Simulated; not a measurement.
Values are calculated unless marked as measured or tabulated.
The rutherfordium ion Rf2+, 102 electrons, occupied as [Xe] 4f14 5d10 5f14 6s1 6p6 7s2 7p1 (not the ground configuration).

Code: a radial shooting solver on a logarithmic mesh with Libxc functionals. Model: scalar-relativistic Kohn-Sham, XLYP, spin-polarised, spherical densities, point nucleus; open shells are filled with parallel spins first (spin-orbit coupling, left out, can overturn this in heavy ions).

Energy parts (Ry):
| part | energy |
|---|---|
| total | -77048.2584 |
| kinetic | 97225.1629 |
| electron-nucleus | -200947.9643 |
| Hartree | 27865.6113 |
| exchange-correlation | -1191.0683 |

Orbitals (lengths in bohr, moments of r in powers of bohr; r(90%) holds 90 % of the orbital's charge):
orbital	occ.	eigenvalue (Ry)	r(90%)	<1/r>
1s up	1	-11639.68	0.0211	158.3
1s down	1	-11639.67	0.0211	158.3
2s up	1	-2288.931	0.0739	37.30
2s down	1	-2288.925	0.0739	37.30
2p up	3	-1796.279	0.0752	28.36
2p down	3	-1796.274	0.0752	28.35
3s up	1	-601.0965	0.180	13.49
3s down	1	-601.0918	0.179	13.49
3p up	3	-468.2152	0.194	11.05
3p down	3	-468.2106	0.194	11.05
3d up	5	-376.0536	0.183	10.07
3d down	5	-376.0489	0.183	10.07
4s up	1	-165.2742	0.373	5.905
4s down	1	-165.2668	0.373	5.905
4p up	3	-122.2107	0.414	4.963
4p down	3	-122.2026	0.414	4.963
4d up	5	-87.08612	0.437	4.466
4d down	5	-87.07716	0.437	4.466
4f up	7	-52.49279	0.436	4.123
4f down	7	-52.48425	0.436	4.123
5s up	1	-40.69985	0.738	2.756
5s down	1	-40.68671	0.738	2.756
5p up	3	-26.74022	0.851	2.302
5p down	3	-26.72578	0.850	2.303
5d up	5	-14.47004	0.997	1.943
5d down	5	-14.44650	0.995	1.945
5f up	7	-3.27052	1.43	1.426
5f down	7	-3.22855	1.43	1.428
6s up	1	-7.68056	1.59	1.189
6s down	0	-7.61584	1.60	1.188
6p up	3	-4.30751	2.02	0.9194
6p down	3	-4.25525	2.03	0.9160
7s up	1	-1.71447	3.82	0.4697
7s down	1	-1.67596	3.82	0.4725
7p up	1	-1.08027	5.01	0.3551
7p down	0	-1.03805	5.10	0.3511

The highest occupied level is 7p up at -14.698 eV. The configuration is held as typed, so some empty levels lie below it. The density falls to 0.001 e/bohr^3 at r = 4.63 bohr. Spin moment in Bohr magnetons: 2.

The run behind this took 0.45 s (wall time) on one thread (processor not recorded).
